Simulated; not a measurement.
Predict a relaxed structure of AlMe2F (C2H6AlF), charge 0, singlet, at PBE-D4/def2-SVP.


```xyz
10

Al    0.343   -0.331   -0.471
C    -0.689    1.231   -1.042
H    -0.304    2.156   -0.560
H    -1.754    1.141   -0.737
H    -0.660    1.384   -2.140
C     0.458   -1.004    1.363
H    -0.531   -1.380    1.705
H     0.747   -0.198    2.071
H     1.187   -1.832    1.469
F     1.205   -1.167   -1.658
```
Point group C2 (tolerance 0.1 Å). This is one stationary point.

The PBE-D4/def2-SVP relaxation behind this (10 atoms in its input) took 4.3 s of wall time on 4 threads of Arm Neoverse V2. The host was shared, and the program was a development build.
